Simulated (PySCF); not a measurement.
Ionisation of 3-bromo-1-methyl-1H-1,2,4-triazole

Parent: 3-bromo-1-methyl-1H-1,2,4-triazole, `Cn1cnc(Br)n1` (C3H4BrN3). Non-hydrogen atoms are numbered in `[CH3:1][n:2]1[cH:3][n:4][c:5]([Br:6])[n:7]1`. These are map numbers, not IUPAC locants.

Computed at ωB97X-D3(BJ)/ma-def2-TZVP // PBE0-D3(BJ)/def2-SVP with PySCF (density fitting, grid level 2). The prefix ma- adds one diffuse s and one diffuse p function on all atoms but H. Zero-point and thermal terms (298.15 K, 1 bar) come from unscaled PBE0-D3(BJ)/def2-SVP harmonic frequencies, with soft modes damped to free rotors in the entropy.

Frontier levels of the parent: HOMO -9.64 eV, LUMO 0.78 eV.

Oxidation to the radical cation:
- Vertical ionisation energy (electronic): 9.53 eV
- Adiabatic ionisation energy (with zero-point energy): 9.21 eV
- Adiabatic, electronic part: 9.24 eV
- Vertical gap at the product's structure: 8.94 eV
- Inner reorganisation energy (four-point): 591 meV
- Relaxation of product / of parent: 282 / 308 meV
- ⟨S²⟩ of the product: 0.760
- Largest spin populations: Br6 0.27, C5 0.23, N7 0.20, C3 0.18
- Largest changes of atomic charge: Br6 0.35, N7 0.16, N4 0.09, C3 0.09
- Distances that move most (Å): C5–Br6 1.859 → 1.794; N2–C3 1.347 → 1.410; C5–N7 1.320 → 1.377; N2–N7 1.338 → 1.282
- Potential in THF: 7.31 V absolute, 2.57 V against Fc+/Fc computed at 4.74 V (solvation -30 → -210 kJ/mol)

Solvents are IEF-PCM continua (electrostatics only, gas-phase structures); absolute potentials refer to an electron at rest in vacuum. Fc+/Fc in THF, 4.74 V, is ωB97X-D3(BJ)/ma-def2-TZVP on PBE0-D3(BJ)/def2-SVP structures with GFN2-xTB thermal terms. Benchmark calculations put it near 5.0 V in acetonitrile and DMSO, so it is about 0.3 V low, and the value against it can read up to that much too high.

Measured values (NIST Chemistry WebBook, evaluated or the median of agreeing entries): vertical ionisation energy 9.55 eV (computed 9.53, difference -0.02).

Note: spin-orbit coupling is left out of the energies, which matters for open shells on the heavier atoms; atoms from Ga to Kr are treated without relativity.

The PySCF run behind this (11 atoms in its input) took 25 min of wall time on one thread of Intel Xeon 6975P-C, with a peak memory of 1.5 GiB. The host was shared with other jobs, which can slow a run.
